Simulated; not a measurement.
Cn, 112 electrons, occupied as [Rn] 5f14 6d9 7s2 7d1 (a chosen configuration; the ground configuration is not known).

All-electron calculation, Dirac Kohn-Sham, PBEsol, spin-unpolarised, spherical densities, finite nucleus; open shells fill j = l - 1/2 first; Fermi nuclear charge, rms radius 6.07 fm (estimated from 0.836 A^(1/3) + 0.57 fm). Program: a radial shooting solver on a logarithmic mesh with Libxc functionals.

Energy parts (eV):
part                       energy
total                 -1288320.93
kinetic                1838078.23
electron-nucleus      -3566687.56
Hartree                 459122.27
exchange-correlation    -18833.86

Orbitals (lengths in bohr, moments of r in powers of bohr; r(max) is where P^2 peaks; r(90%) holds 90 % of the orbital's charge):
orbital,occ.,eigenvalue (eV),r(90%),r(max),<r^2>
1s1/2,2,-191284.7,0.0188,0.005283,0.0001411
2s1/2,2,-38859.37,0.0652,0.03465,0.002002
2p1/2,2,-37902.18,0.0549,0.02256,0.001286
2p3/2,4,-27067.38,0.0728,0.03458,0.002433
3s1/2,2,-10406.63,0.159,0.09981,0.01325
3p1/2,2,-9927.265,0.151,0.09066,0.01154
3p3/2,4,-7309.480,0.184,0.1139,0.01751
3d3/2,4,-6545.827,0.163,0.08610,0.01281
3d5/2,6,-6098.239,0.171,0.09179,0.01432
4s1/2,2,-2969.611,0.329,0.2212,0.05961
4p1/2,2,-2733.060,0.327,0.2152,0.05771
4p3/2,4,-1987.858,0.387,0.2578,0.08180
4d3/2,4,-1616.896,0.383,0.2438,0.07762
4d5/2,6,-1496.488,0.399,0.2548,0.08446
4f5/2,6,-1009.499,0.381,0.2082,0.07234
4f7/2,8,-974.0962,0.388,0.2128,0.07534
5s1/2,2,-770.6176,0.639,0.4406,0.2307
5p1/2,2,-664.5395,0.654,0.4443,0.2390
5p3/2,4,-451.2121,0.774,0.5245,0.3356
5d3/2,4,-296.0143,0.833,0.5421,0.3791
5d5/2,6,-265.8222,0.870,0.5648,0.4134
6s1/2,2,-142.6227,1.31,0.8749,0.9642
6p1/2,2,-104.4835,1.41,0.9180,1.103
5f5/2,6,-83.1921,1.06,0.6083,0.5749
5f7/2,8,-76.8705,1.09,0.6208,0.6033
6p3/2,4,-60.4205,1.75,1.113,1.689
6d3/2,4,-17.5549,2.42,1.338,2.996
7s1/2,2,-15.4531,3.35,2.025,6.039
6d5/2,5,-14.1491,2.62,1.421,3.495
7d3/2,1,-0.7092,15.2,9.270,119.8
7d5/2,0,-0.6859,15.4,9.516,125.2

The highest occupied level is 7d3/2 at -0.709 eV. Summed over all electrons, <r^2> = 189.4 bohr^2, which gives a Langevin (diamagnetic) susceptibility term of -150 x 10^-6 cm^3/mol. The density falls to 0.001 e/bohr^3 at r = 4.10 bohr.

Cost: the run behind this took 0.25 s (wall time) on one thread (processor not recorded).
